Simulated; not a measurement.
Values are calculated unless marked as measured or tabulated.
All-electron atom: No in [Rn] 5f14 7s2 (the NIST ground configuration). Level of theory: scalar-relativistic Kohn-Sham, PBE, spin-polarised, spherical densities, point nucleus (a radial shooting solver on a logarithmic mesh with Libxc functionals). Some entries of the table are withheld. Estimate them.

| orbital | occ. | eigenvalue (eV) | r(max) (bohr) | <r> (bohr) |
|---|---|---|---|---|
| 1s | 2 | -150475.3 | 0.006595 | 0.01157 |
| 2s | 2 | -29314.84 | 0.04071 | 0.04856 |
| 2p | 6 | -23253.20 | (1) | 0.04692 |
| 3s | 2 | -7631.821 | 0.1163 | 0.1258 |
| 3p | 6 | -5990.263 | 0.1221 | 0.1329 |
| 3d | 10 | -4806.771 | 0.1004 | 0.1216 |
| 4s | 2 | -2053.039 | 0.2580 | 0.2698 |
| 4p | 6 | (2) | 0.2815 | 0.2959 |
| 4d | 10 | -1069.220 | 0.2840 | 0.3057 |
| 4f | 14 | -618.9199 | 0.2421 | 0.2945 |
| 5s | 2 | -473.8361 | 0.5227 | 0.5447 |
| 5p | 6 | -302.3352 | 0.5885 | 0.6213 |
| 5d | 10 | -146.5047 | (3) | 0.7161 |
| 6s | 2 | -64.0069 | 1.094 | 1.203 |
| 6p | 6 | -25.6031 | 1.352 | 1.566 |
| 5f | 14 | -5.7788 | 0.7846 | 1.059 |
| 7s | 2 | -4.1279 | 3.106 | 3.762 |

Answer. 
(1) 2p r(max) (bohr): 0.03613
(2) 4p eigenvalue (eV): -1520.321
(3) 5d r(max) (bohr): 0.6545

Time and hardware: the run behind this needed 0.42 s of wall time on one thread (processor not recorded).
